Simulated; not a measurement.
One geometry of Co(OMe)2 (C₂H₆CoO₂), several levels of theory.

```yaml
crystal:
  periodic: [false, false, false]
  atoms:
    - {symbol: Co, position_ang: [0.038948, -0.005302, -0.004732]}
    - {symbol: O, position_ang: [0.091329, -0.888058, 1.452310]}
    - {symbol: C, position_ang: [0.099460, -1.593102, 2.632387]}
    - {symbol: H, position_ang: [-0.751217, -2.302071, 2.688846]}
    - {symbol: H, position_ang: [0.026589, -0.918937, 3.509715]}
    - {symbol: H, position_ang: [1.030905, -2.183968, 2.745506]}
    - {symbol: O, position_ang: [-0.025781, 0.879586, -1.459973]}
    - {symbol: C, position_ang: [-0.109201, 1.594371, -2.631238]}
    - {symbol: H, position_ang: [-1.064904, 2.152291, -2.700744]}
    - {symbol: H, position_ang: [-0.048485, 0.930791, -3.517505]}
    - {symbol: H, position_ang: [0.712357, 2.334390, -2.714581]}
basis:
  gaussian: {orbitals: def2-TZVPD, initial_orbitals: start.molden}
magnetization: {spin_polarized: true, initial_magnetization: 3}
hamiltonian: {xc: pbe, dispersion: d4}
scf: {omitted_lower_state_checks: [starts]}
output: {orbitals: {seedname: orbitals}}
```

The file start.molden holds the orbitals of an earlier run on this structure, at another level or in another basis.

```sh
$ dft run in.yaml --threads 4 --pin off --events-out ev --progress --plain --max-ram 8704MiB
```

It prints (some lines left out):

```
Functional definition: PBE
1485 factors; their error is unknown
mean field evaluation 1: about -43882.3493 eV, gradient 1.1e1 eV
mean field evaluation 2: about -43882.8381 eV, gradient 8.9e-1 eV
mean field evaluation 4: about -43882.7984 eV, gradient 3.4e-1 eV
mean field evaluation 8: about -43882.7987 eV, gradient 1.2e-5 eV
mean field -43882.79874253 eV, -1612.6631089587 hartree, gradient 8.2e-6 eV, S^2 3.765642; 0 other end points of the search recorded, 0 dependent functions left out
reference -43882.79880069 eV, -1612.6631110960 hartree; 32, 29 occupied and 224, 227 virtual orbitals, 1485 factors
Total energy: -43882.96185114 eV, -1612.6691030894 hartree
Checks for a lower state left out: starts
```

Run time 13 s (4 threads of AMD EPYC 9R14 on a shared host), peak host memory 0.84 GiB.

The first input with `gaussian: {orbitals: def2-TZVP, initial_orbitals: start.molden}`, `hamiltonian: {xc: {name: PBE-QIDH}}` and without the key `output` (abridged; 75 s):

```
Functional definition: PBE-QIDH
mean field evaluation 16: about -43863.2717 eV, gradient 2.3e-3 eV
mean field evaluation 32: about -43863.2717 eV, gradient 1.1e-4 eV
mean field -43863.27167943 eV, -1611.9455026255 hartree, gradient 1.9e-10 eV, S^2 3.775222
9 core orbitals not correlated: weight in the atoms' cores, before any rotation towards them, 1.000 or more for the frozen orbitals, at most 0.000 for the correlated occupied ones
second order -40.18560794 eV of doubles, -0.00000000 eV of singles
Total energy: -43876.66689951 eV, -1612.4377678840 hartree
Checks for a lower state left out: starts
```

First input, but with `gaussian: {orbitals: def2-TZVP, initial_orbitals: start.molden}`, `hamiltonian: {xc: {name: wB97M-V}}` (abridged; 2.9 min):

```
Functional definition: wB97M-V
mean field evaluation 16: about -43891.3631 eV, gradient 9.2e-4 eV
mean field -43891.36307916 eV, -1612.9778425246 hartree, gradient 5.2e-8 eV, S^2 3.771261
Total energy: -43891.36314043 eV, -1612.9778447763 hartree
Checks for a lower state left out: starts
```

The first input with `gaussian: {orbitals: def2-TZVP, initial_orbitals: start.molden}`, `output: {forces: true, orbitals: {seedname: orbitals}}` (abridged; 44 s):

```
Functional definition: PBE
mean field evaluation 16: about -43882.6879 eV, gradient 1.1e-5 eV
mean field evaluation 32: about -43882.6879 eV, gradient 2.0e-3 eV
mean field -43882.68787770 eV, -1612.6590347513 hartree, gradient 3.4e-9 eV, S^2 3.765471
Total energy: -43882.85098328 eV, -1612.6650287708 hartree
Atom 0 force     0.001600     0.000453     0.000277 eV/Å
Atom 1 force     0.011447    -0.055571     0.087282 eV/Å
Atom 2 force     0.001828    -0.257546     0.432141 eV/Å
Atom 3 force     0.026784     0.049592    -0.051084 eV/Å
Atom 4 force     0.003518     0.008623    -0.076220 eV/Å
Atom 5 force    -0.030566     0.047190    -0.050726 eV/Å
Atom 6 force     0.003145     0.053570    -0.089445 eV/Å
Atom 7 force    -0.031264     0.262322    -0.427956 eV/Å
Atom 8 force     0.032155    -0.046949     0.051275 eV/Å
Atom 9 force     0.003281    -0.007615     0.075476 eV/Å
Atom 10 force    -0.021927    -0.054071     0.048979 eV/Å
Dipole moment:    -0.011133     0.001401     0.001249 e Å
Checks for a lower state left out: starts
```

First input, but with `gaussian: {orbitals: def2-SVP, initial_orbitals: start.molden}` (abridged; 12 s):

```
Functional definition: PBE
mean field evaluation 16: about -43869.8898 eV, gradient 1.1e0 eV
mean field -43869.89218154 eV, -1612.1888015905 hartree, gradient 7.2e-7 eV, S^2 3.763620
Total energy: -43870.05528325 eV, -1612.1947954679 hartree
Checks for a lower state left out: starts
```

The first input with `gaussian: {orbitals: def2-TZVP, initial_orbitals: start.molden}`, `hamiltonian: {xc: hse06, dispersion: d4}` (abridged; 18 s):

```
Functional definition: HSE06
mean field -43882.27261028 eV, -1612.6437739551 hartree, gradient 5.2e-6 eV, S^2 3.772195
Total energy: -43882.40051255 eV, -1612.6484742767 hartree
Checks for a lower state left out: starts
```

As the first input, with `gaussian: {orbitals: def2-SVP, initial_orbitals: start.molden}`, `correlation: {method: ccsd_t}`, `scf: {omitted_lower_state_checks: [starts, cluster_reference]}` and without the key `hamiltonian` (abridged; 54 s):

```
Functional definition: HF
mean field evaluation 16: about -43810.5031 eV, gradient 2.3e-5 eV
mean field evaluation 32: about -43810.5031 eV, gradient 1.1e-5 eV
mean field -43810.50305178 eV, -1610.0062913273 hartree, gradient 3.0e-10 eV, S^2 3.773017
9 core orbitals not correlated: weight in the atoms' cores, before any rotation towards them, 1.000 or more for the frozen orbitals, at most 0.000 for the correlated occupied ones
second order -25.80012645 eV of doubles, -0.00000000 eV of singles
cycle   1  -26.07314228 eV  change   -2.7e-1 eV  update   1.5e-1
cycle   2  -26.83347930 eV  change   -7.6e-1 eV  update   4.8e-2
cycle   3  -27.09471767 eV  change   -2.6e-1 eV  update   4.2e-2
cycle   4  -27.14786441 eV  change   -5.3e-2 eV  update   2.2e-2
cycle   5  -27.16683563 eV  change   -1.9e-2 eV  update   1.2e-2
cycle   6  -27.17986836 eV  change   -1.3e-2 eV  update   3.5e-3
cycle   7  -27.18290957 eV  change   -3.0e-3 eV  update   1.4e-3
cycle   8  -27.18378910 eV  change   -8.8e-4 eV  update   4.6e-4
cycle   9  -27.18401113 eV  change   -2.2e-4 eV  update   1.9e-4
cycle  10  -27.18393167 eV  change    7.9e-5 eV  update   8.3e-5
cycle  11  -27.18397815 eV  change   -4.6e-5 eV  update   5.0e-5
cycle  12  -27.18403213 eV  change   -5.4e-5 eV  update   3.0e-5
cycle  13  -27.18403118 eV  change    9.6e-7 eV  update   2.2e-5
perturbative correction -0.76607295 eV, -0.0281526615 hartree
Total energy: -43838.45315590 eV, -1611.0334387085 hartree
Checks for a lower state left out: starts, cluster_reference
```

Geometry: r2SCAN-D4/def2-SVP.

HSE06 is defined as in plane-wave codes, on full-range PBE exchange. Correlated methods freeze 9 core orbitals; core or outer-core shells of Co are correlated, in sets that lack core-valence functions.
